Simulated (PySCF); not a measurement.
CHOS, SMILES [OH+]=C=S, charge +1. Heavy atoms are numbered as in [OH+:1]=[C:2]=[S:3]. Hydrogens are named by the atom that carries them.

Geometry: B3LYP-D3(BJ)/def2-TZVP. The isomer is the one that the SMILES or the coordinates give; other isomers of the formula were not compared.

These are PBE0/def2-TZVPD run with PySCF values and carry that method's errors.

Mulliken values depend strongly on the basis, most of all with diffuse functions as here. ESP charges are fitted to the potential on shells at 1.4 to 2.0 van der Waals radii. Atomic charges (e), one atom of each kind:

```csv
atom,ESP fit,meta-Löwdin,IAO,Mulliken
O1 (OH),-0.06,-0.23,-0.26,-0.22
C2,0.06,0.25,0.22,0.77
S3,0.53,0.53,0.57,0.00
H on O1,0.48,0.45,0.48,0.45
```
